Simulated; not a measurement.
Conformers and stereoisomers of `FC=CC(F)(F)F`, each relaxed with PBE0-D4/def2-TZVP. CBS adds the triple-zeta coupled-cluster correction to the MP2 limit.

Not all of them had a frequency check.

Conformer A:

```xyz
9

F     1.134    1.690    0.583
C     0.808    0.496    1.049
C     0.043   -0.375    0.417
C    -0.602   -0.217   -0.915
F    -0.157   -1.154   -1.769
F    -1.930   -0.388   -0.817
F    -0.391    0.970   -1.478
H     1.242    0.300    2.024
H    -0.147   -1.321    0.907
```

Conformer B:

Z-matrix (Å, degrees):
```
C
F 1 1.341
F 1 1.339 2 107.3
C 1 1.485 2 111.3 3 -123.7
F 1 1.341 2 106.6 3 114.8
C 4 1.319 1 121.6 2 120.5
H 4 1.082 1 116.6 2 -59.4
F 6 1.326 4 121.5 1 180.0
H 6 1.083 4 125.3 1 0.0
```

(1) Which is lowest in electronic energy at CCSD(T)/CBS (frozen core, def2 sets), and by how much? (Best estimate.)

(2) Give the energies relative to B (kJ/mol) with PBE0-D4/def2-TZVPP, r2SCAN/def2-TZVPP, HF/def2-TZVPP, SCS-MP2/def2-TZVPP, MP2/def2-QZVPP, SCS-MP2/def2-QZVPP, CCSD/CBS(def2). (Best estimate.)

Answers

(1) Computed: B; A lies 9.7 kJ/mol higher.

(2) The calculation gave: 
```csv
level,A
PBE0-D4/def2-TZVPP,8.9
r2SCAN/def2-TZVPP,8.7
HF/def2-TZVPP,10.2
SCS-MP2/def2-TZVPP,9.2
MP2/def2-QZVPP,9.7
SCS-MP2/def2-QZVPP,9.6
CCSD/CBS(def2),10.0
```

Wall-clock times of runs on species here (9 atoms): PBE0-D4/def2-TZVPP single point (2 runs), 1.4 to 5.5 s each on 2 to 4 threads; PBE0-D4/def2-TZVP vibrational analysis, 76 s on one NVIDIA H100 GPU, with 2 threads. The processor was Intel Xeon Platinum 8581C (where recorded). Some hosts and some GPUs were shared, and the program was a development build.
